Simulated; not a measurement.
Results of a calculation; reference values are marked as such.
V2+, 21 electrons, occupied as [Ar] 3d3.

Code: a radial shooting solver on a logarithmic mesh with Libxc functionals. Model: scalar-relativistic Kohn-Sham, SOGGA, spin-polarised, spherical densities, finite nucleus; open shells are filled with parallel spins first; Fermi nuclear charge, rms radius 3.6002 fm.

Energy parts (eV):
total: -25771.912
kinetic: 26011.096
electron-nucleus: -61039.921
Hartree: 10445.259
exchange-correlation: -1188.345

Orbitals (lengths in bohr, moments of r in powers of bohr; <r^-3> diverges for s and p1/2):
| orbital | occ. | eigenvalue (eV) | <1/r> | <r^-3> | <r> |
|---|---|---|---|---|---|
| 1s up | 1 | -5374.447 | 22.82 | - | 0.06649 |
| 1s down | 1 | -5374.466 | 22.82 | - | 0.06649 |
| 2s up | 1 | -618.2003 | 4.792 | - | 0.3087 |
| 2s down | 1 | -617.1337 | 4.798 | - | 0.3083 |
| 2p up | 3 | -519.0056 | 4.696 | 309.9 | 0.2744 |
| 2p down | 3 | -518.1877 | 4.702 | 310.7 | 0.2740 |
| 3s up | 1 | -87.5586 | 1.484 | - | 0.9497 |
| 3s down | 1 | -84.5648 | 1.482 | - | 0.9503 |
| 3p up | 3 | -61.4620 | 1.351 | 36.67 | 1.016 |
| 3p down | 3 | -58.4854 | 1.349 | 36.46 | 1.017 |
| 3d up | 3 | -22.2239 | 1.012 | 2.779 | 1.304 |
| 3d down | 0 | -19.3779 | 0.9968 | 2.708 | 1.336 |

The highest occupied level is 3d up at -22.224 eV. The electron density at the nucleus is 9916 e/bohr^3 (large components only). The spin density at the nucleus is -0.842 e/bohr^3 (1s -0.007, 2s -1.070, 3s 0.236). Spin moment in Bohr magnetons: 3. The density falls to 0.001 e/bohr^3 at r = 3.12 bohr. Summed over all electrons, <r^2> = 16.68 bohr^2, which gives a Langevin (diamagnetic) susceptibility term of -13.2 x 10^-6 cm^3/mol.

Cost: the run behind this took 0.13 s of wall time on one thread (processor not recorded).
